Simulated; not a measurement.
The input (input.yaml):

```yaml
crystal:
  periodic: [false, false, false]
  atoms:
    - { symbol: F, position_ang: [1.6226, -1.6482, 0.328] }
    - { symbol: B, position_ang: [0.2491, -1.0333, 0.423] }
    - { symbol: Cl, position_ang: [-1.1219, -1.9593, 1.2635] }
    - { symbol: Ge, position_ang: [-0.0508, 0.8004, -0.3642] }
    - { symbol: H, position_ang: [1.1667, 1.3401, -1.0329] }
    - { symbol: H, position_ang: [-0.592, 1.7633, 0.7638] }
    - { symbol: H, position_ang: [-1.2125, 0.6689, -1.4269] }
basis:
  gaussian: { orbitals: def2-SVP }
hamiltonian:
  xc: b3lyp
relax:
  f_tol: 0.02
  max_steps: 50
```

Command:

```bash
$ dft run input.yaml --threads 2 --pin off --max-ram 3072MiB --backend cpu --events-out ev --progress --plain --runs-dir out
```

Hardware: 2 threads of Arm Neoverse V1, on a shared host.

Question: Roughly how long does this run take, and how much memory?

Answer: 19 s, with a peak of 0.2 GiB, for 7 ionic steps.
